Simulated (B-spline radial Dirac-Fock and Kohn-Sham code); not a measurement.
## Binding energies of Te²⁺

System: tellurium as Te²⁺, configuration [Kr] 4d10 5s2 5p2, inside a Watson sphere of charge -2 and radius 2.2 Å (a model of the Madelung potential; inside it an electron's potential energy is raised by 13.1 eV); nuclear rms radius 4.7423 fm (A = 130).

Model: Dirac-Fock ΔSCF + Breit + QED. Program: a radial B-spline solver. The model has no electron correlation. Energies are counted from the vacuum level.

All terms are in eV, carry their sign (relaxation lowers the binding energy) and add up to the binding energy; ⟨r⟩ is the mean radius of the orbital in the initial state.

```tsv
subshell	−ε (Koopmans)	relaxation	Gaunt	retardation	self-energy	vacuum polarisation	binding energy	⟨r⟩ (bohr)
K	32005.3	-66.07	-78.62	6.33	-42.59	5.80	31830.2	0.028
L1	5009.7	-35.08	-7.21	0.42	-5.27	0.67	4963.3	0.119
L2	4680.5	-38.63	-12.92	1.44	0.36	-0.02	4630.7	0.101
L3	4404.9	-37.34	-9.25	1.72	-0.14	-0.04	4359.8	0.106
M1	1044.0	-14.77	-0.99	0.03	-1.07	0.13	1027.3	0.320
M2	907.4	-15.31	-1.95	0.20	0.08	-0.01	890.5	0.311
M3	854.6	-14.77	-1.27	0.26	-0.02	-0.01	838.8	0.322
M4	616.8	-16.34	-0.56	0.02	0.11	-0.01	600.0	0.294
M5	605.9	-16.12	-0.26	0.03	0.07	-0.01	589.6	0.297
N1	200.0	-4.54	-0.14	0.00	-0.21	0.03	195.1	0.766
N2	150.8	-4.34	-0.30	0.03	0.02	0.00	146.2	0.805
N3	140.7	-4.09	-0.17	0.04	0.01	0.00	136.5	0.831
N4	60.49	-3.41	-0.01	0.00	0.02	0.00	57.09	0.957
N5	58.91	-3.33	0.03	0.00	0.02	0.00	55.63	0.969
O1	24.05	-0.47	-0.01	0.00	-0.03	0.00	23.54	2.018
O2,3	13.56	-0.30	-0.02	0.00	0.00	0.00	13.25	2.413
```

For the deepest level, K (1s), the Breit terms make up -0.227 % of the binding energy, QED -0.116 % and orbital relaxation -0.208 %.

Spin-orbit splittings: 2p 270.9 eV, 3p 51.62 eV, 3d 10.39 eV, 4p 9.74 eV, 4d 1.45 eV.

Values without a named source are computed, but for edge energies of neutral atoms, which are taken from tables.
